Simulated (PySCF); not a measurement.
## Core-level binding energies of `[AsH2]CC1CCC1`

Compound: C5H11As.
Z-matrix (Å and degrees, PBE0-D3(BJ)/def2-SVP geometry), rows numbered from 1:
```
As
C   1  1.9856
C   2  1.5157  1  111.83
C   3  1.5509  2  115.81  1   170.13
C   4  1.5431  3   90.20  2  -119.81
C   5  1.5432  4   90.06  3     0.41
H   1  1.5260  2   95.37  3   168.14
H   1  1.5273  2   95.17  3    75.54
H   2  1.1004  1  110.07  3  -123.88
H   2  1.1035  1  106.27  3   120.12
H   3  1.1029  2  109.33  1   -62.02
H   4  1.1010  3  113.81  2    -2.30
H   4  1.0999  3  114.56  2   122.39
H   5  1.0997  4  114.59  3  -116.90
H   5  1.0998  4  114.76  3   117.86
H   6  1.1013  3  113.79  2     1.78
H   6  1.0996  3  114.87  2  -122.81
```

Method: delta-SCF UKS SCAN, pcX-2 on the ionised atom, pcseg-1 elsewhere, spin-free X2C in PySCF. Vertical ΔSCF values, vacuum level as zero.

Task: List the computed XPS lines with their assignment.

Result: 
| atom(s) | environment | level | binding energy (eV) | above the level's lowest (eV) | count |
| --- | --- | --- | --- | --- | --- |
| C3 | four-membered-ring carbon | C 1s | 290.39 | +0.17 | 1 |
| C5 | four-membered-ring carbon | C 1s | 290.34 | +0.12 | 1 |
| C2 | chain CH2 carbon | C 1s | 290.28 | +0.06 | 1 |
| C4/C6 | four-membered-ring carbon | C 1s | 290.22 | 0.00 | 2 |

The 4 C 1s values lie within 0.17 eV of each other; Gaussian lines of 0.5 eV full width would blend them into one maximum.

Task: What is the longest wavelength that can ionise C 1s of C3 vertically?

Result: λ = hc/E = 12398.42 eV Å / 290.39 eV = 42.696 Å.

Task: Which photon energy gives electrons from C 1s of C3 a kinetic energy of 20 eV, and what is their de Broglie wavelength?

Result: hν = 290.39 + 20 = 310.39 eV, recoil neglected; λ = 12.264 Å/√(E/eV) = 2.74 Å.

One atom of each set of topologically equivalent atoms was ionised and stands for the set; in this conformer not all members are related by symmetry, and their own values weren't computed. No level of arsenic is listed. Geometry: PBE0-D3(BJ)/def2-SVP, one conformer, isolated molecule.

On one thread of an x86-64 server, no GPU, on a shared host, this took 2.3 min.
